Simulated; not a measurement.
Geometry optimisation, RKS CAM-B3LYP/STO-3G.

The input (input.yaml):

```yaml
crystal:
  periodic: [false, false, false]
  atoms:
    - { symbol: C, position_ang: [1.4598, -1.8424, -0.7812] }
    - { symbol: C, position_ang: [1.4156, -0.2729, -0.8562] }
    - { symbol: C, position_ang: [0.7114, 0.3856, 0.3513] }
    - { symbol: C, position_ang: [-0.7119, 0.1949, 0.4253] }
    - { symbol: C, position_ang: [-1.3246, 0.6444, 1.7649] }
    - { symbol: Al, position_ang: [-1.7601, 1.1893, -1.0419] }
    - { symbol: H, position_ang: [0.41, -2.1904, -0.92] }
    - { symbol: H, position_ang: [2.079, -2.1852, -1.6202] }
    - { symbol: H, position_ang: [1.8292, -2.1341, 0.2173] }
    - { symbol: H, position_ang: [0.9444, 0.0669, -1.7761] }
    - { symbol: H, position_ang: [2.4679, 0.0677, -0.8647] }
    - { symbol: H, position_ang: [1.2327, -0.0183, 1.3034] }
    - { symbol: H, position_ang: [0.9176, 1.5004, 0.3342] }
    - { symbol: H, position_ang: [-1.0594, -0.8802, 0.34] }
    - { symbol: H, position_ang: [-2.4248, 0.4685, 1.8434] }
    - { symbol: H, position_ang: [-1.1105, 1.7664, 1.9564] }
    - { symbol: H, position_ang: [-0.8402, 0.1025, 2.6036] }
    - { symbol: H, position_ang: [-2.6445, 0.3803, -2.0872] }
    - { symbol: H, position_ang: [-1.6336, 2.7522, -1.1357] }
basis:
  gaussian: { orbitals: STO-3G }
hamiltonian:
  xc: cam_b3lyp
relax:
  f_tol: 0.015
  max_steps: 40
output:
  orbitals: {}
```

Run as:

```bash
$ dft run input.yaml --threads 1 --pin off --max-ram 2048MiB --backend cpu --events-out ev --progress --plain --runs-dir out
```

Problem. Where does it end, and by what steps?

Solution. The forces met the threshold. Limits of this set-up: minimal basis. After 11 steps the energy has fallen by 0.956 eV; H19 moved furthest, 0.56 Å.

```json
{"step": "0", "energy less start (eV)": "0.0000", "largest force component (eV/Å)": "7.048", "accepted": "yes"}
{"step": "1", "energy less start (eV)": "-0.8627", "largest force component (eV/Å)": "1.739", "accepted": "yes"}
{"step": "2", "energy less start (eV)": "-0.9318", "largest force component (eV/Å)": "0.278", "accepted": "yes"}
{"step": "3", "energy less start (eV)": "-0.9402", "largest force component (eV/Å)": "0.066", "accepted": "yes"}
{"step": "4", "energy less start (eV)": "-0.9436", "largest force component (eV/Å)": "0.097", "accepted": "yes"}
{"step": "5", "energy less start (eV)": "-0.9501", "largest force component (eV/Å)": "0.157", "accepted": "yes"}
{"step": "6", "energy less start (eV)": "-0.9528", "largest force component (eV/Å)": "0.074", "accepted": "yes"}
{"step": "7", "energy less start (eV)": "-0.9554", "largest force component (eV/Å)": "0.034", "accepted": "yes"}
{"step": "8", "energy less start (eV)": "-0.9558", "largest force component (eV/Å)": "0.070", "accepted": "yes"}
{"step": "9", "energy less start (eV)": "-0.9546", "largest force component (eV/Å)": "0.111", "accepted": "no"}
{"step": "10", "energy less start (eV)": "-0.9564", "largest force component (eV/Å)": "0.020", "accepted": "yes"}
{"step": "11", "energy less start (eV)": "-0.9564", "largest force component (eV/Å)": "0.013", "accepted": "yes"}
```

```xyz
19
Properties=species:S:1:pos:R:3
C 1.318 -1.700 -0.994
C 1.425 -0.167 -0.798
C 0.750 0.341 0.512
C -0.799 0.146 0.530
C -1.384 0.795 1.818
Al -1.569 0.870 -1.078
H 0.270 -2.017 -1.068
H 1.836 -2.008 -1.912
H 1.776 -2.225 -0.146
H 0.972 0.342 -1.668
H 2.488 0.118 -0.790
H 1.215 -0.174 1.368
H 0.983 1.412 0.621
H -0.994 -0.934 0.598
H -2.465 0.616 1.902
H -1.222 1.881 1.827
H -0.913 0.385 2.723
H -2.348 -0.006 -2.005
H -1.380 2.321 -1.382
```

Whether the end is a true minimum wasn't checked by a vibrational analysis.

The run took 70 s on 1 thread of Arm Neoverse V1, with other jobs on the host, peak memory 0.14 GiB.
